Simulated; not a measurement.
Reactions of ClFH₄SSi₂ (`F[SiH2]S[SiH2]Cl`).

Isolated molecules relaxed with PBE0-D4/def2-TZVP; ΔE leaves out vibrations. CCSD(T)/CBS is the MP2 limit (def2-TZVPP, def2-QZVPP) plus CCSD(T) − MP2 in def2-TZVPP, frozen cores. This one scheme is used for every species. DFT in def2-TZVPP. def2 core potentials past Kr. For Se, W outer-core shells are correlated without core-valence functions, which leaves a few kJ/mol of doubt a bond. Scalar relativity is left out up to krypton. One conformer a species, not always the lowest.

```
                                                                                           reaction  CCSD(T)/CBS(def2) (kJ/mol)
`F[SiH2]S[SiH2]Cl` + `[CH3][W](=[NH])(=[NH])[OH]` → `C[SiH2]S[SiH2]Cl` + `[NH]=[W](=[NH])([OH])[F]`                          14
                                      `F[SiH2]S[SiH2]Cl` + `BB(C)O` → `O[SiH2]S[SiH2]F` + `BB(C)Cl`                          24
                                          `F[SiH2]S[SiH2]Cl` + `N=CS` → `N=C[SiH2]F` + `SS[SiH2]Cl`                         102
                `F[SiH2]S[SiH2]Cl` + `C[SiH2]N(C)[SiH3]` → `CN([SiH3])[SiH2]Cl` + `C[SiH2]S[SiH2]F`                           ?
                    `F[SiH2]S[SiH2]Cl` + `CO[SiH](F)[SeH]` → `Cl[SiH2][SeH]` + `CO[SiH](F)S[SiH2]F`                           ?
                                    `F[SiH2]S[SiH2]Cl` + `[SiH3]P` → `F[SiH2]P[SiH3]` + `S[SiH2]Cl`                          45
                        `F[SiH2]S[SiH2]Cl` + `O[Si](O)(F)CF` → `O[Si](O)(F)[SiH2]F` + `FCS[SiH2]Cl`                         124
                                            `F[SiH2]S[SiH2]Cl` + `BBN` → `N[SiH2]S[SiH2]F` + `BBCl`                          75
                      `F[SiH2]S[SiH2]Cl` + `OC(O)(F)[SiH3]` → `O[SiH2]S[SiH2]Cl` + `OC(F)(F)[SiH3]`                           ?
                                    `F[SiH2]S[SiH2]Cl` + `BCC(C)C` → `CC(C)[SiH2]Cl` + `BCS[SiH2]F`                          84
```

Fill in the missing values. (Estimate.)

Computed: `F[SiH2]S[SiH2]Cl` + `C[SiH2]N(C)[SiH3]` → `CN([SiH3])[SiH2]Cl` + `C[SiH2]S[SiH2]F`: -19.9 kJ/mol; `F[SiH2]S[SiH2]Cl` + `CO[SiH](F)[SeH]` → `Cl[SiH2][SeH]` + `CO[SiH](F)S[SiH2]F`: +1.4 kJ/mol; `F[SiH2]S[SiH2]Cl` + `OC(O)(F)[SiH3]` → `O[SiH2]S[SiH2]Cl` + `OC(F)(F)[SiH3]`: +29.6 kJ/mol.

Largest T1 diagnostic: 0.020, for `[NH]=[W](=[NH])([OH])[F]`.

Wall-clock times of runs on species here (6 to 16 atoms): PBE0-D4/def2-TZVPP single point (31 runs), 1.2 to 7 s each on 2 to 4 threads, plus one NVIDIA H100 GPU for 2 of the runs; MP2/def2-QZVPP single point (29 runs), 3.7 to 40 s each on 2 to 4 threads, plus one NVIDIA H100 GPU for 4 of the runs; PBE0-D4/def2-TZVP relaxation (31 runs), 12 s to 2.1 min each on 2 to 4 threads, plus one NVIDIA H100 GPU for 4 of the runs; PBE0-D4/def2-TZVP vibrational analysis (21 runs), 34 s to 4.3 min each on 2 to 4 threads, plus one NVIDIA H100 GPU for one of the runs. They ran on various AMD EPYC, Arm Neoverse and Intel Xeon processors (where recorded). Some hosts and some GPUs were shared, so the times are rough. The program was a development build.
